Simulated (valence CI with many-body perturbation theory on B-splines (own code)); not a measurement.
# E1 line list for Cm83+

Computed by relativistic CI+MBPT: three valence electrons over a frozen Dirac-Fock core [Ne], radial functions for each j: 11 s, 11 p, 9 d, 7 f, 5 g, 2 h, 1 i, with the one-electron correlation potential Σ1, the two-electron term Σ2, the three-electron term Σ3, Breit, model QED; selected CI, second order for the rest (own B-spline code, finite nucleus).

No measured spectrum was set against this ion. As an estimate, large intervals hold to a few tenths of a per cent, small ones and those within an open d or f shell to about a per cent.

Lines 51 to 100 of 269 in falling wavelength, among levels below 3899.7 eV, chosen from the strongest by gf and those to the six lowest levels. Wavelengths and rates use the calculated energies. Electric multipoles are in the length gauge, E1 and E2 with the static RPA response of the core. Weak lines are less certain than strong ones. Lines between different terms over intervals too small for the method are left out, as are lines whose strength nearly cancels. The highest levels of a list are the least certain.

Levels are named by their leading jj configuration (3d3/2^4 stands for four electrons in 3d with j = 3/2), which in mixed levels can hold well under half, so a name can repeat and another be missing. Letters in brackets count levels of one name in rising energy.

```tsv
λ vac (Å)	Upper	Lower	A (s⁻¹)	S (a.u.)
24.33	(3s 3p1/2 3d5/2) J=5/2 [b]	(3s^2 3d3/2) J=3/2	1.33e+11	5.66e-03
23.61	(3p1/2^2 3d5/2) J=5/2	(3s 3p1/2 3d3/2) J=3/2 [b]	1.06e+11	4.12e-03
23.47	(3p1/2 3p3/2 3d5/2) J=9/2	(3s 3p3/2 3d3/2) J=7/2	8.71e+10	5.56e-03
23.30	(3s 3p3/2 3d5/2) J=3/2 [a]	(3s 3p3/2^2) J=3/2	3.57e+11	8.93e-03
22.86	(3s 3p1/2 3d5/2) J=5/2 [a]	(3s 3p1/2 3p3/2) J=3/2 [b]	1.23e+09	4.36e-05
22.37	(3s 3d3/2 3d5/2) J=3/2 [b]	(3s 3p3/2 3d3/2) J=1/2 [b]	3.66e+11	8.10e-03
22.35	(3s 3d3/2 3d5/2) J=7/2 [b]	(3s 3p3/2 3d3/2) J=5/2 [c]	8.80e+11	3.88e-02
22.32	(3s 3d3/2 3d5/2) J=5/2 [b]	(3s 3p3/2 3d3/2) J=5/2 [c]	3.20e+11	1.05e-02
22.03	(3s 3p1/2 3d5/2) J=3/2	(3s 3p1/2 3p3/2) J=1/2	8.02e+11	1.69e-02
21.96	(3s 3p1/2 3d5/2) J=5/2 [a]	(3s 3p1/2 3p3/2) J=5/2	3.19e+10	1.00e-03
21.95	(3p1/2 3p3/2 3d5/2) J=3/2 [a]	(3p1/2 3p3/2^2) J=3/2	4.92e+11	1.03e-02
21.89	(3s 3d3/2 3d5/2) J=1/2	(3s 3p3/2 3d3/2) J=1/2 [b]	9.19e+11	9.52e-03
21.81	(3p1/2 3p3/2 3d5/2) J=5/2 [b]	(3s 3p3/2 3d3/2) J=3/2 [a]	1.32e+11	4.05e-03
21.74	(3s 3d3/2 3d5/2) J=5/2 [b]	(3s 3p3/2 3d3/2) J=3/2 [b]	5.66e+11	1.72e-02
21.63	(3p1/2 3p3/2 3d5/2) J=1/2	(3p1/2 3p3/2^2) J=1/2	7.52e+11	7.52e-03
21.59	(3s 3p3/2 3d5/2) J=1/2	(3s 3p3/2^2) J=1/2	1.21e+12	1.20e-02
21.45	(3s 3p3/2 3d5/2) J=5/2 [a]	(3s 3p3/2^2) J=5/2	8.25e+11	2.41e-02
21.43	(3s 3p1/2 3d5/2) J=5/2 [b]	(3s 3p1/2 3p3/2) J=3/2 [b]	6.24e+11	1.82e-02
21.37	(3s 3d3/2 3d5/2) J=7/2 [a]	(3s 3p3/2 3d3/2) J=5/2 [b]	1.16e+12	4.46e-02
21.35	(3p1/2 3p3/2 3d5/2) J=3/2 [b]	(3p1/2 3p3/2^2) J=1/2	5.38e+11	1.03e-02
21.35	(3s 3p3/2 3d5/2) J=3/2 [b]	(3s 3p3/2^2) J=3/2	1.80e+11	3.46e-03
21.35	(3s 3d3/2 3d5/2) J=3/2 [b]	(3s 3p3/2 3d3/2) J=3/2 [b]	5.23e+11	1.00e-02
21.30	(3p1/2 3p3/2 3d5/2) J=5/2 [a]	(3s 3p3/2 3d3/2) J=5/2 [a]	5.39e+11	1.54e-02
21.27	(3s 3p1/2 3d5/2) J=3/2	(3s 3p1/2 3p3/2) J=3/2 [b]	2.06e+11	3.92e-03
21.26	(3s 3p3/2 3d5/2) J=5/2 [b]	(3s 3p3/2^2) J=3/2	1.81e+12	5.16e-02
21.19	(3s 3d3/2 3d5/2) J=5/2 [a]	(3s 3p3/2 3d3/2) J=3/2 [a]	8.89e+11	2.50e-02
21.18	(3p1/2^2 3d5/2) J=5/2	(3p1/2^2 3p3/2) J=3/2	6.04e+11	1.70e-02
21.16	(3s^2 3d5/2) J=5/2	(3s^2 3p3/2) J=3/2	1.14e+12	3.21e-02
21.13	(3s 3p1/2 3d5/2) J=7/2	(3s 3p1/2 3p3/2) J=5/2	8.95e+11	3.33e-02
21.10	(3s 3d3/2 3d5/2) J=3/2 [a]	(3p1/2 3p3/2^2) J=1/2	2.91e+11	5.41e-03
21.09	(3p1/2 3p3/2 3d5/2) J=5/2 [b]	(3p1/2 3p3/2^2) J=3/2	1.47e+12	4.08e-02
21.08	(3s 3p3/2 3d5/2) J=7/2 [a]	(3s 3p3/2^2) J=5/2	1.27e+12	4.69e-02
20.99	(3p1/2 3p3/2 3d5/2) J=3/2 [b]	(3s 3p3/2 3d3/2) J=1/2 [a]	2.40e+11	4.38e-03
20.99	(3s 3p3/2 3d5/2) J=3/2 [b]	(3s 3p3/2^2) J=1/2	9.01e+11	1.64e-02
20.98	(3s 3p1/2 3d5/2) J=5/2 [a]	(3s 3p1/2 3p3/2) J=3/2 [a]	1.05e+12	2.87e-02
20.88	(3p1/2 3p3/2 3d5/2) J=7/2 [b]	(3s 3p3/2 3d3/2) J=5/2 [a]	1.22e+12	4.40e-02
20.84	(3s 3d3/2 3d5/2) J=3/2 [a]	(3s 3p3/2 3d3/2) J=3/2 [a]	2.36e+11	4.21e-03
20.83	(3s 3p3/2 3d5/2) J=3/2 [a]	(3s 3p3/2^2) J=5/2	2.10e+11	3.75e-03
20.75	(3s 3d3/2 3d5/2) J=3/2 [a]	(3s 3p3/2 3d3/2) J=1/2 [a]	5.76e+11	1.02e-02
20.63	(3s 3p1/2 3d5/2) J=5/2 [b]	(3s 3p1/2 3p3/2) J=5/2	2.18e+11	5.68e-03
20.51	(3s 3d3/2 3d5/2) J=9/2	(3s 3p3/2 3d3/2) J=7/2	1.08e+12	4.61e-02
20.49	(3s 3p1/2 3d5/2) J=3/2	(3s 3p1/2 3p3/2) J=5/2	3.20e+10	5.44e-04
20.35	(3s 3d3/2 3d5/2) J=5/2 [b]	(3s 3p3/2 3d3/2) J=5/2 [b]	1.78e+11	4.44e-03
20.26	(3p1/2^2 3d5/2) J=5/2	(3s 3p1/2 3d3/2) J=3/2 [a]	1.34e+11	3.31e-03
20.20	(3s 3d3/2 3d5/2) J=7/2 [b]	(3s 3p3/2 3d3/2) J=7/2	1.94e+11	6.31e-03
20.07	(3s 3p3/2 3d5/2) J=7/2 [b]	(3s 3p3/2^2) J=5/2	6.01e+11	1.92e-02
19.76	(3s 3p1/2 3d5/2) J=5/2 [b]	(3s 3p1/2 3p3/2) J=3/2 [a]	5.95e+09	1.36e-04
19.63	(3s 3p1/2 3d5/2) J=3/2	(3s 3p1/2 3p3/2) J=3/2 [a]	1.05e+11	1.56e-03
15.07	(3p1/2^2 3d3/2) J=3/2	(3s^2 3p3/2) J=3/2	2.69e+08	1.82e-06
11.81	(3s^2 3p3/2) J=3/2	(3s 3p1/2^2) J=1/2	1.07e+10	3.49e-05
```

Timing: the calculation behind this took 78 s on one thread of Arm Neoverse V2. The host was shared with other jobs.
